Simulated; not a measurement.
Consider the substitution at a C–O bond: `OC(Cl)I` + CH₃OH → `COC(Cl)I` + H₂O.

Gas-phase electronic energies from the program, PBE0-D4/def2-TZVP geometries. CBS: MP2 limit from def2 TZ/QZ plus the TZ coupled-cluster correction, frozen cores. This one scheme is used for every species. DFT in def2-TZVPP. Elements past krypton have def2 core potentials. For I outer-core shells are correlated without core-valence functions, which leaves a few kJ/mol of doubt a bond. One conformer a species, not always the lowest.

(1) Is it downhill or uphill in electronic energy at CCSD(T)/CBS, and by how much? (Estimate.)

(2) What do these levels give: LDA (SPW92), PBE0-D4, r2SCANh-D4, ωB97M-V, revPBE, r2SCAN, PBE0, r2SCANh, LC-ωPBE, RPA@PBE/def2-TZVPP, CCSD/def2-SVP, SCS-MP2/def2-QZVPP? (Best estimate.)

Largest T1 diagnostic among the species: 0.010.

Answers

(1) Computed: Downhill: ΔE = -13.0 kJ/mol.

(2) The calculation gave: LDA (SPW92) -5.1, PBE0-D4 -4.3, r2SCANh-D4 -4.1, ωB97M-V -7.6, revPBE 4.6, r2SCAN -2.3, PBE0 -0.6, r2SCANh -2.6, LC-ωPBE -3.6, RPA@PBE/def2-TZVPP -11.0, CCSD/def2-SVP -2.1, SCS-MP2/def2-QZVPP -12.4 kJ/mol.

In def2-TZVPP, CCSD(T) changes the Hartree–Fock value by −11.2 kJ/mol (the triples alone add −1.5 kJ/mol) and MP2 changes it by −14.2 kJ/mol. The D4 term adds −6.4 kJ/mol with B3LYP and −3.8 kJ/mol with PBE0; it sums over pairs of atoms, weighted by their polarisabilities, and B3LYP, whose exchange is more repulsive, gets the larger term.

B3LYP here is the variant with VWN-RPA as its local correlation; programs differ in this.

Wall times of runs on species here (3 to 9 atoms): PBE0-D4/def2-TZVPP single point (4 runs), 0.2 to 3.7 s each; r2SCANh-D4/def2-TZVPP single point (4 runs), 0.4 to 7 s each; PBE0-D4/def2-TZVP relaxation (4 runs), 0.8 to 36 s each; PBE0-D4/def2-TZVP vibrational analysis (4 runs), 0.8 s to 2.7 min each. They ran on 2 to 4 threads of Arm Neoverse V1 (where recorded). Some hosts were shared, so the times are rough. The program was a development build.
